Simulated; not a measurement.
C2HBCl, SMILES `C#C[B-]Cl` (triplet; the order of the spin states depends on the level) (charge -1, multiplicity 3). This triplet lies 0.06 eV above the relaxed singlet at the level B3LYP/aug-cc-pVTZ // B3LYP-D3(BJ)/def2-TZVPD; other levels give the other order.

Cartesian coordinates (Å):
```xyz
5

C     -1.3655    -0.0418     0.4111
C     -0.1348    -0.1446     0.1738
B      1.2920    -0.3061     0.0695
Cl     2.5529     0.7553    -0.6974
H     -2.3446    -0.2628     0.0259
```
Charge -1, spin multiplicity 3.

Give the natural occupations of the active orbitals, the CASSCF energy and the corrected energy for frozen-core fic-MRCISD+Q@CASSCF(6e,6o)/aug-cc-pVTZ // B3LYP-D3(BJ)/def2-TZVPD.


* **natural occupations**: 1.93, 1.93, 1.01, 1.00, 0.07, 0.06
* **CASSCF energy**: -560.5411 Ha
* **corrected energy**: -561.0998 Ha
* **weight of the reference**: 0.865
